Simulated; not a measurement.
The gradient vanishes at this geometry of [SiH(SiH3)]+.

```xyz
6

Si    -0.3332     1.2633     0.9803
H      0.1678     2.6141     0.5298
Si     0.0172    -0.7586    -0.2696
H      0.7783    -0.3455    -1.4812
H     -1.3907    -1.1966    -0.4904
H      0.7605    -1.5766     0.7311
```
Charge +1, spin multiplicity 2.

Q: Is this stationary point a minimum or a saddle point for PBE-D3(BJ)/def2-TZVP, unrestricted? Give the evidence from the Hessian.

A: First-order saddle, 144i cm⁻¹. Vibrational wavenumbers (cm⁻¹): 144i, 331, 358, 416, 586, 746, 863, 863, 2105, 2167, 2203, 2214. The lowest imaginary mode moves mainly H2, H6, H5. Stepping along it and relaxing lowers the energy by 0.44 kcal/mol: the bonds are kept (that point against this one: another conformation, H–Si–Si–H torsions 51/66/175° against 0/121/122°), and the point group is then C1 (minimum). The finite-difference Hessian keeps the D3 coordination weights fixed. At the final point <S²> = 0.75.
